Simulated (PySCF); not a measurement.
Geometry:
```
atom   x (Å)   y (Å)   z (Å)
 Al1   0.714  -0.011   0.518
  C2   0.514  -0.049   2.472
  H3  -0.540   0.031   2.786
  H4   1.064   0.776   2.957
  H5   0.912  -0.985   2.902
  C6   2.486   0.012  -0.328
  H7   2.433  -0.084  -1.425
  H8   3.130  -0.804   0.042
  H9   3.021   0.953  -0.110
 N10  -0.616   1.113  -0.406
 C11  -1.058   2.434  -0.730
 C12  -1.206   0.015  -0.836
 N13  -0.628  -1.099  -0.435
 C14  -1.094  -2.407  -0.778
 H15  -1.310   3.008   0.178
 H16  -1.955   2.416  -1.374
 H17  -0.275   3.000  -1.265
 H18  -2.107   0.028  -1.479
 H19  -0.327  -2.976  -1.329
 H20  -1.997  -2.362  -1.412
 H21  -1.348  -2.993   0.123
```

Theory: NMR shieldings at B3LYP/pcSseg-1 (pcSseg-2 on Al)/GIAO, structure optimised with PBE0-D3(BJ)/def2-SVP, in PySCF 2.14.0 with density-fitted response routines (fast rotation and ring inversion assumed for equivalent nuclei, gas phase, relativity neglected, one computed conformer).

Scale: TMS for 13C, 1H; 27Al against [Al(H2O)6]3+; 15N against NH3 (reference shieldings calculated alike).

| atoms | nucleus | count | δ (ppm) |
| --- | --- | --- | --- |
| C12 | 13C | 1 | 170.6 |
| C11/C14 | 13C | 2 | 36.4 |
| N10/N13 | 15N | 2 | 158.4 |
| H18 | 1H | 1 | ? |
| Al1 | 27Al | 1 | 180.9 |
| H15/H16/H17/H19/H20/H21 | 1H | 6 | 2.90 |
| H3/H4/H5/H7/H8/H9 | 1H | 6 | -0.66 |
| C2/C6 | 13C | 2 | ? |

Q: Fill in the missing shifts.

A: 
- C2/C6: -12.9 ppm, carbon bonded to Al, 3 H
- H18: 7.18 ppm, hydrogen on a carbon bonded to 2 N

Shifts are as computed, not scaled to solution data. Of 1328 compounds with measured shifts, 309 miss one by over three times the rms of a fit or turn the order of signals round; such compounds aren't used in these exercises. Signals without a measured value on file couldn't be tested in this way. Experimental scales use liquid or dissolved standards, which lie at an offset from isolated NH3 (liquid NH3: subtract about 20 ppm). Unscaled 15N shifts of sp2 nitrogen often come out too high even then, by a few to some tens of ppm.

Timing: the B3LYP/pcSseg-1 Al:pcSseg-2 NMR shielding run behind this (21 atoms in its input) took 33 s on 2 threads of Intel Xeon Platinum 8259CL, with a peak memory of 1.9 GiB. The host was shared with other jobs, which can slow a run.
